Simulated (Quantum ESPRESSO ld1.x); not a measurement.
Values are calculated unless marked as measured or tabulated.
Problem. The aim is neutral plutonium in [Rn] 5f6 7s2. This ld1.x (Quantum ESPRESSO 7.5) run was made with `OMP_NUM_THREADS=1 ld1.x < ld1.in > ld1.out`. Can the result be used? Name any fault.

```
 &input
    zed=94.0,
    iswitch=1,
    rel=1,
    lsd=1,
    dft='PZ',
    config='[Rn] 5f6 7s',
    prefix='ld1',
    max_out_wfc=37,
    file_charge='ld1.rho',
 /
```

Output (excerpt):

```
     Program LD1 v.7.5 starts

 %%%%%%%%%%%%%%%%%%%%%%%%%%%%%%%%%%%%%%%%%%%%%%%%%%%%%%%%%%%%%%%%%%%%%%%%%%%%%%
     Error in routine el_config (17):
     no occupancy field?
 %%%%%%%%%%%%%%%%%%%%%%%%%%%%%%%%%%%%%%%%%%%%%%%%%%%%%%%%%%%%%%%%%%%%%%%%%%%%%%

     stopping ...
```

Solution. No (refused). The line at issue: config='[Rn] 5f6 7s'. The program stops in el_config with "no occupancy field?": each term needs its occupation. The sound input gives -29556.612 hartree.
